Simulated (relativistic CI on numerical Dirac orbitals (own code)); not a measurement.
Electric-dipole lines of Es39+

Calculated at this level of theory: Dirac-Coulomb-Breit CI, orbitals from a KLI potential per configuration, model QED (radiative potential, 1s self-energy scaled to tabulated hydrogen-like ionisation energies), unscaled Slater integrals (own radial code, finite nucleus).

Configuration list (outside the closed core [Ar] 3d10 4s2): 4p⁶4d¹⁰4f¹⁴, 4p⁶4d¹⁰4f¹³5s, 4p⁶4d¹⁰4f¹²5s², 4p⁶4d¹⁰4f¹³5p, 4p⁶4d¹⁰4f¹²5s5p, 4p⁶4d¹⁰4f¹³5d, 4p⁶4d¹⁰4f¹²5p², 4p⁶4d¹⁰4f¹²5s5d, 4p⁶4d⁹4f¹⁴5s, 4p⁶4d⁹4f¹³5s², 4p⁶4d¹⁰4f¹²5p5d, 4p⁶4d¹⁰4f¹³5f, 4p⁶4d⁹4f¹³5s5p, 4p⁶4d⁹4f¹⁴5p, 4p⁶4d¹⁰4f¹³6s, 4p⁶4d¹⁰4f¹²5d², 4p⁶4d¹⁰4f¹³5g, 4p⁶4d⁹4f¹³5p², 4p⁶4d¹⁰4f¹³6p, 4p⁶4d⁹4f¹³5s5d, 4p⁶4d⁸4f¹⁴5s², 4p⁶4d⁹4f¹⁴5d, 4p⁵4d¹⁰4f¹³5s², 4p⁶4d¹⁰4f¹³6d, 4p⁶4d⁹4f¹³5p5d, 4p⁵4d¹⁰4f¹⁴5s, 4p⁶4d⁸4f¹⁴5s5p, 4p⁶4d¹⁰4f¹³6f, 4p⁵4d¹⁰4f¹³5s5p, 4p⁶4d¹⁰4f¹³7s, 4p⁶4d⁹4f¹⁴5f, 4p⁶4d⁹4f¹³5d², 4p⁶4d¹⁰4f¹³7p, 4p⁶4d⁸4f¹⁴5p², 4p⁶4d⁸4f¹⁴5s5d, 4p⁵4d¹⁰4f¹³5p². Levels of other configurations are missing.

```
λ vac (Å)                      Lower                       Upper   A (s⁻¹)  E lower (eV)  E upper (eV)
   26.688     4p⁶4d¹⁰4f¹³5s ³F°3 [5]      4p⁶4d⁹4f¹⁴5s ³D2 [157]  5.16e+12       265.756       730.331
   26.696     4p⁶4d¹⁰4f¹³5s ³F°2 [4]      4p⁶4d⁹4f¹⁴5s ³D1 [153]  5.57e+12       264.914       729.337
   26.705      4p⁶4d¹⁰4f¹³5p ³G3 [8]     4p⁶4d⁹4f¹⁴5p ³F°2 [265]  5.27e+12       349.123       813.402
   29.732     4p⁶4d¹⁰4f¹³5s ¹F°3 [3]      4p⁶4d⁹4f¹⁴5s ¹D2 [100]  3.91e+12       247.727       664.734
   29.769      4p⁶4d¹⁰4f¹³5p ³G4 [7]     4p⁶4d⁹4f¹⁴5p ³F°3 [195]  3.78e+12       331.526       748.008
   29.779      4p⁶4d¹⁰4f¹³5p ³D3 [6]     4p⁶4d⁹4f¹⁴5p ³P°2 [192]  4.01e+12       330.808       747.159
   29.779     4p⁶4d¹⁰4f¹³5s ³F°4 [2]       4p⁶4d⁹4f¹⁴5s ³D3 [99]  3.79e+12       246.742       663.088
   30.872     4p⁶4d¹⁰4f¹³5p ³G5 [10]    4p⁶4d¹⁰4f¹³6s ³F°4 [351]  2.68e+12       453.949       855.555
   48.177  4p⁶4d¹⁰4f¹²5s5p ⁵I°6 [52]   4p⁶4d¹⁰4f¹²5s5d ⁵K7 [360]  1.87e+12       601.800       859.154
   48.227  4p⁶4d¹⁰4f¹²5s5p ³I°7 [35]   4p⁶4d¹⁰4f¹²5s5d ³K8 [328]  1.94e+12       584.008       841.095
   48.373      4p⁶4d¹⁰4f¹³5p ³G3 [8]     4p⁶4d¹⁰4f¹³5d ³G°3 [64]  8.62e+11       349.123       605.433
   48.450      4p⁶4d¹⁰4f¹³5p ³D3 [6]     4p⁶4d¹⁰4f¹³5d ³G°4 [43]  6.86e+11       330.808       586.710
   48.586      4p⁶4d¹⁰4f¹³5p ³G4 [7]     4p⁶4d¹⁰4f¹³5d ³G°4 [43]  9.90e+11       331.526       586.710
   48.663      4p⁶4d¹⁰4f¹³5p ³D3 [6]     4p⁶4d¹⁰4f¹³5d ³F°3 [38]  1.26e+12       330.808       585.589
   49.050      4p⁶4d¹⁰4f¹³5p ³G3 [8]     4p⁶4d¹⁰4f¹³5d ³H°4 [53]  1.65e+12       349.123       601.894
   49.118      4p⁶4d¹⁰4f¹³5p ³G4 [7]     4p⁶4d¹⁰4f¹³5d ³H°5 [34]  1.60e+12       331.526       583.948
   49.453      4p⁶4d¹⁰4f¹³5p ³D3 [6]     4p⁶4d¹⁰4f¹³5d ³P°2 [33]  1.50e+12       330.808       581.518
   57.231    4p⁶4d¹⁰4f¹²5s² ¹I6 [26]  4p⁶4d¹⁰4f¹²5s5p ¹I°6 [194]  1.40e+12       531.174       747.811
   57.639    4p⁶4d¹⁰4f¹²5s² ³H6 [18]  4p⁶4d¹⁰4f¹²5s5p ³H°6 [131]  1.31e+12       503.560       718.665
   57.647    4p⁶4d¹⁰4f¹²5s² ³H5 [21]  4p⁶4d¹⁰4f¹²5s5p ³H°5 [171]  9.00e+11       521.032       736.106
   57.760    4p⁶4d¹⁰4f¹²5s² ³H4 [28]  4p⁶4d¹⁰4f¹²5s5p ³H°4 [202]  1.28e+12       540.303       754.959
   57.811    4p⁶4d¹⁰4f¹²5s² ³F3 [24]  4p⁶4d¹⁰4f¹²5s5p ³G°4 [178]  9.78e+11       523.710       738.176
   57.907    4p⁶4d¹⁰4f¹²5s² ³F4 [19]  4p⁶4d¹⁰4f¹²5s5p ³G°5 [133]  1.06e+12       505.262       719.371
   57.987    4p⁶4d¹⁰4f¹²5s² ¹G4 [23]  4p⁶4d¹⁰4f¹²5s5p ³F°4 [175]  9.86e+11       523.136       736.950
   58.078    4p⁶4d¹⁰4f¹²5s² ³F4 [19]  4p⁶4d¹⁰4f¹²5s5p ³F°4 [132]  1.13e+12       505.262       718.743
   58.120    4p⁶4d¹⁰4f¹²5s² ³H4 [28]  4p⁶4d¹⁰4f¹²5s5p ³I°5 [201]  1.27e+12       540.303       753.629
   58.142    4p⁶4d¹⁰4f¹²5s² ¹G4 [23]  4p⁶4d¹⁰4f¹²5s5p ³I°5 [173]  8.82e+11       523.136       736.380
   58.189    4p⁶4d¹⁰4f¹²5s² ³F4 [19]  4p⁶4d¹⁰4f¹²5s5p ³D°3 [130]  1.11e+12       505.262       718.333
   58.248    4p⁶4d¹⁰4f¹²5s² ³H5 [21]  4p⁶4d¹⁰4f¹²5s5p ³I°6 [165]  1.26e+12       521.032       733.887
   58.299    4p⁶4d¹⁰4f¹²5s² ¹I6 [26]  4p⁶4d¹⁰4f¹²5s5p ¹K°7 [188]  1.22e+12       531.174       743.844
   58.342    4p⁶4d¹⁰4f¹²5s² ³H6 [18]  4p⁶4d¹⁰4f¹²5s5p ³I°7 [128]  1.24e+12       503.560       716.071
   58.472    4p⁶4d¹⁰4f¹²5s² ³H6 [18]  4p⁶4d¹⁰4f¹²5s5p ³G°5 [127]  9.33e+11       503.560       715.601
   58.494    4p⁶4d¹⁰4f¹²5s² ³H5 [21]  4p⁶4d¹⁰4f¹²5s5p ³G°4 [164]  9.93e+11       521.032       732.994
   58.781     4p⁶4d¹⁰4f¹³5s ³F°4 [2]      4p⁶4d¹⁰4f¹³5p ³F4 [13]  5.50e+11       246.742       457.667
   59.057     4p⁶4d¹⁰4f¹³5s ¹F°3 [3]      4p⁶4d¹⁰4f¹³5p ³F4 [13]  3.67e+11       247.727       457.667
   59.090     4p⁶4d¹⁰4f¹³5s ³F°3 [5]      4p⁶4d¹⁰4f¹³5p ³F3 [17]  5.18e+11       265.756       475.577
   59.244     4p⁶4d¹⁰4f¹³5s ³F°2 [4]      4p⁶4d¹⁰4f¹³5p ³F2 [16]  7.04e+11       264.914       474.193
   59.551     4p⁶4d¹⁰4f¹³5s ¹F°3 [3]      4p⁶4d¹⁰4f¹³5p ¹F3 [12]  6.83e+11       247.727       455.925
   59.836     4p⁶4d¹⁰4f¹³5s ³F°4 [2]      4p⁶4d¹⁰4f¹³5p ³G5 [10]  8.80e+11       246.742       453.949
   59.841     4p⁶4d¹⁰4f¹³5s ³F°3 [5]      4p⁶4d¹⁰4f¹³5p ³G4 [15]  8.77e+11       265.756       472.946
   60.028     4p⁶4d¹⁰4f¹³5s ¹F°3 [3]      4p⁶4d¹⁰4f¹³5p ¹D2 [11]  8.28e+11       247.727       454.271
   68.855    4p⁶4d¹⁰4f¹³5d ³H°5 [34]     4p⁶4d¹⁰4f¹³5f ³I6 [209]  8.48e+11       583.948       764.014
   81.480     4p⁶4d¹⁰4f¹³5p ³G4 [15]     4p⁶4d¹⁰4f¹³5d ³H°5 [90]  5.06e+11       472.946       625.111
   81.508     4p⁶4d¹⁰4f¹³5p ³F4 [13]     4p⁶4d¹⁰4f¹³5d ³G°5 [72]  3.55e+11       457.667       609.781
   81.623     4p⁶4d¹⁰4f¹³5p ³G5 [10]     4p⁶4d¹⁰4f¹³5d ³H°6 [66]  3.58e+11       453.949       605.848
```

Terms are leading LS components. Brackets give the number of a level in order of energy, since labels repeat. The list gives strong lines, with weight on those to low levels, without lines whose two gauges differ by over a factor of 2.5, among the lowest 400 of 5164 levels, so that lines to higher ones, which can be the strongest, are missing. Levels whose partners in the same complex of configurations lie outside the list can be far off, and so can their lines. Rates are taken at the computed energies, electric ones in the length gauge.

At this charge energies of transitions that change n are usually good to better than 1 %, and those within a shell (Δn = 0) to a few per cent.

LS names give the leading component of a level, which can be under half, so a name can repeat, a term be missing and a line seem to break the LS rules.

The run behind this took 5.1 s of wall time on one thread (processor not recorded).
